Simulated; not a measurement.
Several settings on one geometry of Cu(NCMe)(OH) (C2H4CuNO) (that of the charge 0 singlet, r2SCAN-D4/def2-SVP). The program on 4 threads of Intel Xeon 6975P-C on a shared host; times are rough.

```xyz
9

Cu   -0.0151    0.0610   -2.1753
N    -0.0328    0.0781   -0.3896
C    -0.0407    0.0810    0.7777
C    -0.0509    0.0841    2.2241
H    -0.5875    0.9703    2.5972
H     0.9776    0.1060    2.6174
H    -0.5548   -0.8172    2.6071
O    -0.0329    0.1211   -3.9376
H     0.3371   -0.6844   -4.3210
```

Totals from different functionals, basis sets or treatments of relativity can't be compared as stabilities.

The 6-31G sets use Cartesian d functions. HSE06 is defined as in plane-wave codes, on full-range PBE exchange. Correlated methods freeze 9 core orbitals.

(1) Give the basis size and estimate the energy, ⟨S²⟩ and time of these runs.

```csv
run,method,charge,state,further keys
1,RKS PBE0-D4/def2-mTZVPP,0,singlet,scf: {omitted_lower_state_checks: [starts]}
2,"RHF, bccd_t/6-31G",0,singlet,diis_vectors: 1; scf: {omitted_lower_state_checks: [starts]}
3,RKS B97M-V/aug-cc-pVDZ,0,singlet,scf: {omitted_lower_state_checks: [starts]}
4,RKS HSE06/def2-mTZVPP,0,singlet,scf: {omitted_lower_state_checks: [starts]}; forces asked
```

## Answers

(1) 
```tsv
run	functions	energy (Eh)	⟨S²⟩	wall time
1	139	-1848.7312	–	0.8 s
2	73	-1846.7012	–	2.6 s
3	187	-1848.8544	–	4.4 s
4	139	-1848.7131	–	1.5 s
```

At RHF, bccd_t/6-31G the restricted singlet (for correlated methods, its reference) is unstable: a solution with broken spin symmetry lies lower.
